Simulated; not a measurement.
Species: a nucleus of charge 96.5 with 94 electrons. Configuration: [Rn] 5f8. Calculated with a radial shooting solver on a logarithmic mesh with Libxc functionals: Dirac Kohn-Sham, PBE, spin-unpolarised, spherical densities, finite nucleus; open shells fill j = l - 1/2 first; Fermi nuclear charge, rms radius 5.82 fm (estimated from 0.836 A^(1/3) + 0.57 fm).

Normalised radial functions P(r) = r R(r) (large component), r in bohr:

```
   r/bohr * 6s1/2, o 6p3/2 (the largest magnitude, 0.942, reaches the edge; | marks zero, & curves that meet)
 0.001253                             o  *
 0.001962                             o  *
 0.003046                             o   *
 0.004729                             |o  *
 0.007343                             |o *
   0.0114                             | &
  0.01785                           * |   o
  0.02771                        *    |    o
  0.04303                        *    |  o
  0.06681                           o |  *
   0.1037                      o      |       *
   0.1611                           *o|
   0.2521                  *          |        o
   0.3914                           o |         *
   0.6078                o            |          *
   0.9437       *                     |       o
    1.465  *                          |                         o
    2.293                    *        |                o
    3.561                            *|   o
    5.529                             &
```

6s1/2: eigenvalue -73.464 eV, 5 radial nodes at r = 0.0141, 0.0587, 0.151, 0.331, 0.711 bohr, <r> = 1.34 bohr, 90 % of the charge inside 1.90 bohr. 6p3/2: eigenvalue -40.605 eV, 4 radial nodes at r = 0.0587, 0.164, 0.374, 0.838 bohr, <r> = 1.73 bohr, 90 % of the charge inside 2.50 bohr.

Cost: the calculation behind this needed 0.2 s of wall time on one thread (processor not recorded).
